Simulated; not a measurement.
```yaml
crystal:
  periodic: [false, false, false]
  atoms:
    - {symbol: Cu, position_ang: [-0.034060, 0.048263, -2.510939]}
    - {symbol: N, position_ang: [-0.050067, 0.053046, -0.659648]}
    - {symbol: C, position_ang: [-0.797479, 0.769502, 0.208555]}
    - {symbol: C, position_ang: [-0.465382, 0.439584, 1.540481]}
    - {symbol: C, position_ang: [0.534564, -0.525428, 1.437799]}
    - {symbol: N, position_ang: [0.749002, -0.723468, 0.109152]}
    - {symbol: H, position_ang: [-1.534576, 1.484109, -0.173217]}
    - {symbol: H, position_ang: [-0.896514, 0.849844, 2.458538]}
    - {symbol: H, position_ang: [1.100574, -1.077093, 2.195585]}
    - {symbol: H, position_ang: [1.407795, -1.356642, -0.346259]}
    - {symbol: F, position_ang: [-0.013858, 0.038283, -4.260067]}
basis:
  gaussian: {orbitals: def2-SVP}
hamiltonian: {xc: {name: HF}}
correlation: {active_space: {window: {electrons: 2, orbitals: 1}}}
scf: {omitted_lower_state_checks: [starts]}
```

```sh
$ dft run in.yaml --threads 4 --pin off --events-out ev --progress --plain --max-ram 4787MiB
```

It prints (some lines left out):

```
Functional definition: HF
1411 factors; integrals over basis functions are off by at most 1.6e-3 eV
mean field evaluation 1: about -53400.6464 eV, gradient 6.0e1 eV
mean field evaluation 2: about -53401.0137 eV, gradient 6.1e1 eV
mean field evaluation 4: about -53408.0650 eV, gradient 9.0e0 eV
mean field evaluation 8: about -53408.2923 eV, gradient 8.4e-1 eV
mean field evaluation 16: about -53408.2988 eV, gradient 1.5e-5 eV
mean field -53408.29882353 eV, -1962.7187803196 hartree, gradient 2.9e-6 eV, S^2 0.000000; 0 other end points of the search recorded, 0 dependent functions left out
reference -53408.29882353 eV, -1962.7187803196 hartree; 37, 37 occupied and 98, 98 virtual orbitals, 1411 factors
state -53408.29882353 eV, -1962.7187803196 hartree
Total energy: -53408.29882353 eV, -1962.7187803196 hartree
Checks for a lower state left out: starts
```

It took 4.7 s on 4 threads of Intel Xeon on a shared host.
